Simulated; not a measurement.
Mg, configuration [Ne] 3s1.75 3p0.25 (fractional occupations, a model configuration). Calculated with a radial shooting solver on a logarithmic mesh with Libxc functionals: Dirac Kohn-Sham, PBE, spin-unpolarised, spherical densities, finite nucleus; open shells fill j = l - 1/2 first; Fermi nuclear charge, rms radius 3.057 fm.

Unscreened Slater integrals over Kohn-Sham orbitals (hartree). Large and small components are both included. Empty in this configuration: 3p3/2.

integral             value
F0(3p1/2,3p1/2)    0.20151
F0(3p1/2,3s1/2)    0.23434
G1(3p1/2,3s1/2)    0.13918
F0(3p1/2,2p3/2)    0.27939
G2(3p1/2,2p3/2)  0.0093714
F0(3p1/2,2p1/2)    0.27944
G0(3p1/2,2p1/2)   0.010336
F0(3p1/2,3p3/2)    0.20129
G2(3p1/2,3p3/2)   0.099016
F0(3s1/2,3s1/2)    0.28993
F0(3s1/2,2p3/2)    0.38945
G1(3s1/2,2p3/2)   0.020795
F0(3s1/2,2p1/2)    0.38953
G1(3s1/2,2p1/2)   0.020745
F0(3s1/2,3p3/2)    0.23399
G1(3s1/2,3p3/2)    0.13874
F0(2p3/2,2p3/2)     1.3427
F2(2p3/2,2p3/2)    0.60596
F0(2p3/2,2p1/2)     1.3449
G2(2p3/2,2p1/2)    0.60643
F0(2p3/2,3p3/2)    0.27881
F2(2p3/2,3p3/2)   0.026970
G0(2p3/2,3p3/2)   0.010323
G2(2p3/2,3p3/2)  0.0093736
F0(2p1/2,2p1/2)     1.3472
F0(2p1/2,3p3/2)    0.27886
G2(2p1/2,3p3/2)  0.0093658
F0(3p3/2,3p3/2)    0.20107
F2(3p3/2,3p3/2)   0.098915

Timing: the run behind this took 0.08 s (wall time) on one thread (processor not recorded).
